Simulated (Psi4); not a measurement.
Psi4 was given this input:
```
memory 2 GB

molecule mol {
1 1
  C    -0.019277    0.751129    0.000910
  O    -0.019451   -0.710029    0.073094
  H    -1.053935    1.084796    0.062118
  H     0.899563   -1.056043    0.066199
  H     0.525466    1.124354    0.866679
  H     0.439888    1.112447   -0.918223
  H    -0.539715   -1.092092   -0.666982
}

set basis def2-svp
set reference rks

energy('m06-2x')
print_variables()
```

Question: What does this run give for the total energy, nuclear repulsion energy, number of basis functions?

Answer: 
The total energy is -115.870943 Ha. The nuclear repulsion energy comes out as 46.4113 Eh and the number of basis functions is 53.
